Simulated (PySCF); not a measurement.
C3H6NO, doublet, at a GFN2-xTB geometry, with bond 8-1 at 1.4 times its length; CASCI(5,5)/6-31G (PySCF).

The PySCF input:
```python
from pyscf import gto, scf, mcscf
import numpy

mol = gto.M(
    atom='''
C     1.59427138   -0.65647026    0.14436111
N     0.22834769   -0.20589278    0.01477774
C    -0.76760643   -1.26149251   -0.15269759
C    -0.07287074    1.07088632    0.04829097
O    -1.11345090    1.67642283   -0.03659651
H     2.24939437    0.20336616    0.26325009
H     1.69756788   -1.30888895    1.01548051
H     2.01562535   -1.43986414   -1.10114552
H    -1.74842270   -0.80019566   -0.23848203
H    -0.55450660   -1.83637236   -1.05612015
H    -0.75286340   -1.92954632    0.71075909
''',
    basis='6-31g',
    spin=1,
    verbose=4,
)

mf = scf.ROHF(mol)
mf.kernel()
mc = mcscf.CASCI(mf, 5, 5)
mc.fix_spin_(ss=0.75)
mc.kernel()
occ = numpy.linalg.eigvalsh(mc.fcisolver.make_rdm1(mc.ci, mc.ncas, mc.nelecas))[::-1]
ss = mc.fcisolver.spin_square(mc.ci, mc.ncas, mc.nelecas)[0]
print('natural occupations', occ.round(4), ' <S^2>', round(ss, 4))
```

It wrote (shortened):

```
PySCF version 2.14.0

[INPUT] verbose = 4
[INPUT] num. atoms = 11
[INPUT] num. electrons = 39
[INPUT] charge = 0
[INPUT] spin (= nelec alpha-beta = 2S) = 1
[INPUT] symmetry False subgroup None
[INPUT] Mole.unit = angstrom
[INPUT] Symbol           X                Y                Z      unit          X                Y                Z       unit  Magmom
[INPUT]  1 C      1.594271380000  -0.656470260000   0.144361110000 AA    3.012736276432  -1.240549000322   0.272802960938 Bohr   0.0
[INPUT]  2 N      0.228347690000  -0.205892780000   0.014777740000 AA    0.431514595277  -0.389080965225   0.027925881340 Bohr   0.0
[INPUT]  3 C     -0.767606430000  -1.261492510000  -0.152697590000 AA   -1.450565924155  -2.383875352090  -0.288556624981 Bohr   0.0
[INPUT]  4 C     -0.072870740000   1.070886320000   0.048290970000 AA   -0.137705741094   2.023681855343   0.091256707590 Bohr   0.0
[INPUT]  5 O     -1.113450900000   1.676422830000  -0.036596510000 AA   -2.104117254150   3.167980017668  -0.069157381015 Bohr   0.0
[INPUT]  6 H      2.249394370000   0.203366160000   0.263250090000 AA    4.250739305439   0.384306345404   0.497470572367 Bohr   0.0
[INPUT]  7 H      1.697567880000  -1.308888950000   1.015480510000 AA    3.207938371059  -2.473441642970   1.918980048734 Bohr   0.0
[INPUT]  8 H      2.015625350000  -1.439864140000  -1.101145520000 AA    3.808979881231  -2.720948881182  -2.080863456092 Bohr   0.0
[INPUT]  9 H     -1.748422700000  -0.800195660000  -0.238482030000 AA   -3.304040052973  -1.512150643466  -0.450665722330 Bohr   0.0
[INPUT] 10 H     -0.554506600000  -1.836372360000  -1.056120150000 AA   -1.047865608264  -3.470240823121  -1.995777838135 Bohr   0.0
[INPUT] 11 H     -0.752863400000  -1.929546320000   0.710759090000 AA   -1.422705635209  -3.646314089462   1.343140020645 Bohr   0.0

nuclear repulsion = 170.646472814737
number of shells = 37
number of NR pGTOs = 134
number of NR cGTOs = 57
basis = 6-31g
ecp = {}

******** <class 'pyscf.scf.rohf.ROHF'> ********
method = ROHF
initial guess = minao
damping factor = 0
level_shift factor = 0
DIIS = <class 'pyscf.scf.diis.CDIIS'>
diis_start_cycle = 1
diis_space = 8
diis_damp = 0
SCF conv_tol = 1e-09
SCF conv_tol_grad = None
SCF max_cycles = 50
direct_scf = True
direct_scf_tol = 1e-13
num. doubly occ = 19  num. singly occ = 1
Set gradient conv threshold to 3.16228e-05
init E= -247.014325264491
  HOMO = -0.0967903979315512  LUMO = 0.0850529209584479  gap/eV = 4.94821
cycle= 1 E= -246.030016809045  delta_E= 0.984  |g|= 0.707  |ddm|= 2.39
  HOMO = -0.144195570962946  LUMO = 0.10138566451179  gap/eV = 6.68261
cycle= 2 E= -246.046795019019  delta_E= -0.0168  |g|= 0.767  |ddm|= 1.28
  HOMO = -0.128823346554375  LUMO = 0.140088029489916  gap/eV = 7.31745
cycle= 3 E= -246.179446471839  delta_E= -0.133  |g|= 0.0793  |ddm|= 0.723
  HOMO = -0.112702290173528  LUMO = 0.154223121517551  gap/eV = 7.26341
cycle= 4 E= -246.181733199322  delta_E= -0.00229  |g|= 0.0251  |ddm|= 0.0981
  HOMO = -0.117314487423665  LUMO = 0.152555853880641  gap/eV = 7.34355
cycle= 5 E= -246.182161270983  delta_E= -0.000428  |g|= 0.0132  |ddm|= 0.0366
  HOMO = -0.120428410556525  LUMO = 0.1530244384315  gap/eV = 7.44103
cycle= 6 E= -246.182319295132  delta_E= -0.000158  |g|= 0.00728  |ddm|= 0.0232
  HOMO = -0.121082272867965  LUMO = 0.153293129009025  gap/eV = 7.46613
cycle= 7 E= -246.182416864119  delta_E= -9.76e-05  |g|= 0.00399  |ddm|= 0.0219
  HOMO = -0.122028416816941  LUMO = 0.153297545802261  gap/eV = 7.49200
cycle= 8 E= -246.182448832377  delta_E= -3.2e-05  |g|= 0.00112  |ddm|= 0.0171
  HOMO = -0.122582615352236  LUMO = 0.153316045906375  gap/eV = 7.50758
cycle= 9 E= -246.182450985984  delta_E= -2.15e-06  |g|= 0.000346  |ddm|= 0.00404
  HOMO = -0.12254404954346  LUMO = 0.15327774347628  gap/eV = 7.50549
cycle= 10 E= -246.182451102648  delta_E= -1.17e-07  |g|= 8.19e-05  |ddm|= 0.000808
  HOMO = -0.122549814533595  LUMO = 0.153274287691213  gap/eV = 7.50556
cycle= 11 E= -246.182451108258  delta_E= -5.61e-09  |g|= 1.94e-05  |ddm|= 0.000232
  HOMO = -0.122546551664382  LUMO = 0.153274576197366  gap/eV = 7.50548
cycle= 12 E= -246.182451108349  delta_E= -9.16e-11  |g|= 1.14e-05  |ddm|= 8.14e-05
  HOMO = -0.12254687510903  LUMO = 0.153274487786269  gap/eV = 7.50548
Extra cycle  E= -246.182451108398  delta_E= -4.91e-11  |g|= 8.64e-06  |ddm|= 2.6e-05
converged SCF energy = -246.182451108398

******** <class 'pyscf.mcscf.casci.CASCI'> ********
CAS (3e+2e, 5o), ncore = 17, nvir = 35
natorb = False
canonicalization = True
sorting_mo_energy = False
******** <class 'pyscf.fci.addons.SpinPenaltyFCISolver'> ********
max. cycles = 200
conv_tol = 1e-08
davidson only = True
linear dependence = 1e-12
level shift = 0.001
max iter space = 12
nroots = 1
pspace_size = 400
spin = None
Density matrix diagonal elements [1.98159483 1.98343636 1.00015315 0.02605348 0.00876219]
CASCI converged
CASCI E = -246.195634459741  E(CI) = -4.92423478322223  S^2 = 0.7500000
natural occupations [1.9912 1.9739 1.0002 0.026  0.0087]  <S^2> 0.75
```
